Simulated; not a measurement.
Isolated molecules relaxed with PBE0-D4/def2-TZVP; ΔE leaves out vibrations. CCSD(T)/CBS adds triple-zeta CCSD(T) − MP2 to the extrapolated MP2 energy (def2 sets, frozen cores). DFT in def2-TZVPP. One conformer a species, not always the lowest.

Consider the ligand exchange at the Si–C bond: `N=C=C(O)[SiH3]` + `B[SiH2]N` → `B[SiH2]N[SiH3]` + `N=C=CO`.

`N=C=C(O)[SiH3]`:

Z-matrix (Å, degrees):
```
Si
C 1 1.859
H 1 1.491 2 108.7
H 1 1.484 2 108.8 3 -119.6
H 1 1.487 2 111.3 3 118.4
C 2 1.316 1 118.9 3 129.2
O 2 1.390 1 121.1 3 -56.2
N 6 1.219 2 171.6 1 66.1
H 7 0.962 2 108.2 1 53.6
H 8 1.019 6 116.0 2 -158.0
```

`B[SiH2]N`:

Cartesian coordinates in Å:
```
B 0.690 0.566 -1.376
Si 0.157 0.283 0.533
N -0.783 -1.149 0.730
H 0.135 0.029 -2.291
H 1.559 1.342 -1.649
H -0.530 1.568 0.916
H 1.330 0.179 1.447
H -1.071 -1.447 1.648
H -1.486 -1.372 0.044
```

`B[SiH2]N[SiH3]`:

```xyz
12

B    -1.110   -2.286    0.513
Si    0.299   -0.975   -0.044
N    -0.139    0.671    0.275
Si    0.505    2.107   -0.431
H    -1.040   -3.424    0.151
H    -2.012   -2.001    1.246
H     1.535   -1.410    0.690
H     0.631   -1.079   -1.493
H    -0.757    0.803    1.063
H     1.547    2.765    0.409
H    -0.579    3.102   -0.652
H     1.121    1.725   -1.727
```

`N=C=CO`:

Cartesian coordinates in Å:
```
N 1.024 1.487 -0.143
C 0.493 0.381 -0.102
C -0.132 -0.762 -0.237
O -1.429 -1.021 0.131
H 1.544 1.731 0.703
H 0.393 -1.624 -0.624
H -1.892 -0.191 0.273
```

(1) Is it downhill or uphill in electronic energy at CCSD(T)/CBS, and by how much? (Best estimate.)

(2) What do these levels give: LDA (SPW92), BHLYP, MP2/def2-SVP, CCSD(T)/def2-SVP, HF/def2-TZVPP, MP2/def2-TZVPP? (Estimate.)

(3) What do rigid-rotor, harmonic-oscillator terms from PBE0-D4/def2-TZVP frequencies (298.15 K, 1 bar) make of the CCSD(T)/CBS value? (Estimate.)

Largest T1 diagnostic among the species: 0.014.

Results:

(1) The program gave: Downhill: ΔE = -44.1 kJ/mol.

(2) The program gave: LDA (SPW92) -34.8, BHLYP -46.6, MP2/def2-SVP -42.5, CCSD(T)/def2-SVP -44.7, HF/def2-TZVPP -52.4, MP2/def2-TZVPP -42.7 kJ/mol.

(3) The calculation gave: ΔZPE = +1.1 kJ/mol, ΔH = -43.0 kJ/mol, ΔS = 9 J/(mol·K), ΔG = -45.8 kJ/mol. Modes under 50 cm⁻¹ make the entropy rough.

From BLYP to BHLYP (50 % exact exchange), in def2-TZVPP and without D4, ΔE moves by −7.8 kJ/mol. Leaving LDA and LC-ωPBE aside and taking each functional with its dispersion term where it has one, the values, not all of them listed here, spread over 13.0 kJ/mol, from BHLYP-D4 to PBE-D4. In def2-TZVPP, CCSD(T) changes the Hartree–Fock value by +7.8 kJ/mol (the triples alone add +2.1 kJ/mol) and MP2 changes it by +9.7 kJ/mol.

Wall-clock times of runs on species here (7 to 12 atoms): PBE-D4/def2-TZVPP single point (4 runs), 1.4 to 2.8 s each; LC-wPBE/def2-TZVPP single point (4 runs), 1.5 to 2.9 s each; CCSD(T)/def2-SVP single point (4 runs), 1.5 to 4.7 s each; PBE0-D4/def2-TZVPP single point (4 runs), 1.5 to 3.2 s each; CCSD(T)/def2-TZVPP single point (4 runs), 33 s to 1.9 min each; PBE0-D4/def2-TZVP vibrational analysis (4 runs), 73 s to 2.2 min each. They ran on 2 to 4 threads of various Arm Neoverse and Intel Xeon processors (where recorded). Some hosts were shared with other jobs. The program was a development build.
